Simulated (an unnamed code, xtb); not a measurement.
Relative energy of two structures of C3H2Li+

We compare I, a singlet given by its coordinates, with II, a singlet given by its coordinates. Both are isolated ions in the gas phase, relaxed with PBE0-D3(BJ)/pcseg-1.

I (Å):

```xyz
6

C    -0.3240   -0.5254   -0.2576
C    -0.9937   -1.3096   -1.1016
C     0.3095    0.2164    0.5409
Li    1.3343    1.4163    1.8321
H    -1.9247   -1.7982   -0.7991
H    -0.6293   -1.4844   -2.1183
```

Close contacts (Å): C1–C2 1.33, C1–C3 1.26, C3–Li4 2.04, C2–H5 1.09, C2–H6 1.09.

II (Å):

```csv
atom,x (Å),y (Å),z (Å)
C,-0.0697,0.3035,0.5977
C,1.2681,0.4913,0.2590
C,0.7594,0.7936,1.5198
Li,2.8221,0.3950,-1.0869
H,-1.0645,-0.0177,0.2997
H,0.9369,1.1654,2.5258
```

Close contacts (Å): C1–C2 1.39, C1–C3 1.33, C2–C3 1.39, C2–Li4 2.06, C1–H5 1.09, C3–H6 1.09.

Quicker runs give these differences E(II) − E(I): GFN2-xTB −52.5 kJ/mol; HF/STO-3G −113.0 kJ/mol (at GFN2-xTB geometries); r2SCAN-D4/def2-SVP −86.1 kJ/mol (at GFN2-xTB geometries).

Question: Estimate E(II) − E(I) at the level CCSD(T)/def2-TZVPP.

Answer: Calculated at CCSD(T)/def2-TZVPP: E(II) − E(I) = −71.2 kJ/mol, so structure II lies lower.

The same difference at several levels:

| level | geometry | E(II) − E(I) (kJ/mol) | departure from the last row (kJ/mol) | job, with rough time for the two |
| --- | --- | --- | --- | --- |
| GFN2-xTB | GFN2-xTB | −52.5 | +18.7 | optimisation |
| HF/STO-3G | GFN2-xTB | −113.0 | −41.8 | single point, 0.2 s |
| r2SCAN-D4/def2-SVP | GFN2-xTB | −86.1 | −14.8 | single point, 2.5 s |
| PBE0-D3(BJ)/pcseg-1 | PBE0-D3(BJ)/pcseg-1 | −94.1 | −22.8 | optimisation, 13 s |
| HF/def2-TZVPP | PBE0-D3(BJ)/pcseg-1 | −96.4 | −25.2 | part of the CCSD(T) run |
| MP2/def2-TZVPP | PBE0-D3(BJ)/pcseg-1 | −93.5 | −22.2 | part of the CCSD(T) run |
| CCSD(T)/def2-TZVPP | PBE0-D3(BJ)/pcseg-1 | −71.2 |  | single point, 22 s |

None of the levels shown reverses the order. The largest departure from CCSD(T)/def2-TZVPP is that of HF/STO-3G, 41.8 kJ/mol.

With harmonic frequencies from PBE0-D3(BJ)/pcseg-1 (ideal gas, rigid rotor, one conformer each, 298.15 K, 1 atm): the zero-point term adds +4.9 kJ/mol; ΔH is −68.6 and ΔG −65.4 kJ/mol.

The correlated steps freeze 3 core orbitals; the last core shell of Li is correlated, in a basis made for valence electrons. Run with the unnamed code, xtb 6.7.1; the last row on 1 thread of Arm Neoverse V2 on a shared host.

Wall time of the runs with 6 atoms in the input: unnamed code (10 runs), 0.1 to 35 s each. They ran on one thread of Arm Neoverse V2. The machines were shared, and the unnamed code was a development build.
